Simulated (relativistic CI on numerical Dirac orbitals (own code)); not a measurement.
**Ra XXXIII: q coefficients and field-shift factors**

Computed by Dirac-Coulomb-Breit CI, separate exchange-only KLI orbitals for each configuration, derivatives by finite differences, unscaled Slater integrals, QED left out (own radial code, finite nucleus).

Configuration list (outside the closed core [Ar] 3d10 4p6 4d10): 4s²4f¹⁰, 4s²4f⁹5s, 4s²4f⁸5s², 4s4f¹¹, 4f¹². Levels of other configurations are missing.

With x = (α/α₀)² − 1 an excitation energy changes as ω = ω₀ + qx; K = 2q/ω₀ is the relative enhancement. Terms are leading LS components, so labels can repeat. The field-shift factor is F = δν/δ⟨r²⟩ for the transition from the lowest level.

Lowest level 4s²4f¹⁰ ⁵I8.

```
      Level  ω₀ (cm⁻¹)  q (cm⁻¹)        K  F (GHz/fm²)
4s²4f¹⁰ ³G5    46217.0     -1327  -0.0574        0.713
4s²4f¹⁰ ³D2    55193.0     -4140    -0.15        0.651
4s²4f¹⁰ ⁵I7    62039.6     66350     2.14         5.81
4s²4f¹⁰ ³H6    63903.5     20240    0.633          2.6
4s²4f¹⁰ ³F4    79953.9     12050    0.301          2.3
4s²4f¹⁰ ³F4    87148.4     14240    0.327         2.56
4s²4f¹⁰ ³K8    92754.6     55520      1.2         5.66
4s²4f¹⁰ ⁵I5   100410.9     73800     1.47         7.02
4s²4f¹⁰ ⁵S2   106183.9     43030     0.81         4.94
4s²4f¹⁰ ⁵G6   107640.1     69020     1.28         6.84
4s²4f¹⁰ ³G4   108896.6     59520     1.09         6.16
4s²4f¹⁰ ⁵F3   115517.2     67190     1.16         6.82
4s²4f¹⁰ ³D1   117903.4     64810      1.1         6.68
```

At this charge energies of transitions that change n are usually good to better than 1 %, and those within a shell (Δn = 0) to a few per cent. Terms inside the open d or f shell come out 10 to 20 % too wide with unscaled integrals.
